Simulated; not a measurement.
No46+, configuration [Kr] 4d10 4f10.

Calculated with a radial shooting solver on a logarithmic mesh with Libxc functionals: scalar-relativistic Kohn-Sham, PBEsol, spin-polarised, spherical densities, finite nucleus; open shells are filled with parallel spins first (spin-orbit coupling, left out, can overturn this in heavy ions); Fermi nuclear charge, rms radius 5.9 fm (estimated from 0.836 A^(1/3) + 0.57 fm).

Energy parts (eV):
| part | energy |
|---|---|
| total | -959472.59 |
| kinetic | 1192754.12 |
| electron-nucleus | -2373835.77 |
| Hartree | 234788.41 |
| exchange-correlation | -13179.35 |

Orbitals (lengths in bohr, moments of r in powers of bohr):
\begin{tabular}{lrrrr}
orbital & occ. & eigenvalue (eV) & <1/r> & <r> \\ \hline
1s down & 1 & -151824.7 & 149.8 & 0.01162 \\
1s up & 1 & -151824.7 & 149.8 & 0.01162 \\
2s up & 1 & -31119.18 & 35.39 & 0.04870 \\
2s down & 1 & -31118.87 & 35.39 & 0.04869 \\
2p up & 3 & -25168.86 & 27.64 & 0.04690 \\
2p down & 3 & -25168.54 & 27.64 & 0.04690 \\
3s up & 1 & -9484.358 & 12.92 & 0.1258 \\
3s down & 1 & -9477.856 & 12.93 & 0.1257 \\
3p up & 3 & -7865.652 & 10.79 & 0.1323 \\
3p down & 3 & -7858.461 & 10.80 & 0.1322 \\
3d up & 5 & -6688.289 & 9.873 & 0.1210 \\
3d down & 5 & -6682.588 & 9.880 & 0.1209 \\
4s up & 1 & -3813.887 & 5.826 & 0.2638 \\
4s down & 1 & -3804.490 & 5.819 & 0.2640 \\
4p up & 3 & -3266.676 & 5.014 & 0.2856 \\
4p down & 3 & -3258.145 & 5.007 & 0.2859 \\
4d up & 5 & -2808.963 & 4.573 & 0.2900 \\
4d down & 5 & -2800.514 & 4.566 & 0.2903 \\
4f up & 7 & -2375.361 & 4.273 & 0.2713 \\
4f down & 3 & -2365.327 & 4.267 & 0.2718 \\
\end{tabular}

The highest occupied level is 4f down at -2365.3 eV. Summed over all electrons, <r^2> = 2.868 bohr^2, which gives a Langevin (diamagnetic) susceptibility term of -2.27 x 10^-6 cm^3/mol. The electron density at the nucleus is 1.631e+07 e/bohr^3 (large components only). The spin density at the nucleus is -163.0 e/bohr^3 (1s 0.2, 2s -40.4, 3s -314.3, 4s 191.5).

Run time: the run behind this took 0.23 s on one thread (processor not recorded).
